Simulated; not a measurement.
An input meant for the cluster H₄Au₃ (charge 0, doublet; with a point charge).

```yaml
crystal:
  periodic: [false, false, false]
  atoms:
    - {symbol: Au, position_ang: [-0.006251, -0.000606, 0.007546]}
    - {symbol: Au, position_ang: [1.003230, 4.265489, 2.472301]}
    - {symbol: Au, position_ang: [-0.993995, -4.258628, -2.479730]}
    - {symbol: H, position_ang: [-1.855291, -5.297295, -5.163356]}
    - {symbol: H, position_ang: [1.867624, 5.294272, 5.158721]}
    - {symbol: H, position_ang: [-0.015918, 3.162226, -0.667475]}
    - {symbol: H, position_ang: [0.000600, -3.165476, 0.671993]}
basis:
  gaussian: {orbitals: def2-TZVPD, point_charges: [{charge: 0.50, position_ang: [4.060, 0.804, 0.715]}]}
magnetization: {spin_polarized: true, initial_magnetization: 1}
hamiltonian: {xc: {name: BLYP}, dispersion: d3bj}
```

```sh
$ dft run in.yaml --threads 4 --pin off --events-out ev --progress --plain --max-ram 3916MiB
```

Output, abridged:

```
Functional definition: BLYP
1308 factors; their error is unknown
mean field evaluation 1: about -11126.6739 eV, gradient 2.5e1 eV
mean field evaluation 2: about -10999.6410 eV, gradient 1.1e2 eV
mean field evaluation 4: about -11114.6843 eV, gradient 2.7e1 eV
mean field evaluation 8: about -11132.5550 eV, gradient 1.7e0 eV
mean field evaluation 16: about -11117.4624 eV, gradient 1.5e1 eV
mean field evaluation 32: about -11120.0423 eV, gradient 1.5e1 eV
mean field evaluation 64: about -11116.5433 eV, gradient 1.8e1 eV
mean field evaluation 96: about -11128.6364 eV, gradient 1.7e1 eV
mean field evaluation 128: about -11090.1250 eV, gradient 6.3e1 eV
mean field evaluation 160: about -11129.7193 eV, gradient 2.8e1 eV
mean field evaluation 192: about -11131.7497 eV, gradient 3.0e0 eV
mean field evaluation 224: about -11132.6212 eV, gradient 8.9e-1 eV
mean field evaluation 256: about -11131.9781 eV, gradient 2.0e0 eV
mean field evaluation 288: about -11132.2518 eV, gradient 3.1e-1 eV
mean field evaluation 320: about -11132.3452 eV, gradient 1.3e0 eV
mean field -11132.64576394 eV, -409.1171858464 hartree, gradient 8.6e-6 eV, S^2 2.685875; 10 other end points of the search recorded, 0 dependent functions left out
reference -11132.64629357 eV, -409.1172053099 hartree; 31, 30 occupied and 134, 135 virtual orbitals, 1308 factors
Total energy: -11132.89042807 eV, -409.1261770874 hartree
```

Q: What is wrong with this run?

A: The coordinates are in bohr but typed as ångström. Self-consistency was reached. The result belongs to that input, not to the species as meant. The charge 0 doublet is spin-contaminated (final ⟨S²⟩ up to 2.69, 0.75 for a pure state).

The calculation behind this (7 atoms in its input) needed 30 s of wall time on 4 threads of Arm Neoverse V2. The host was shared, so the time is rough. The program was a development build.
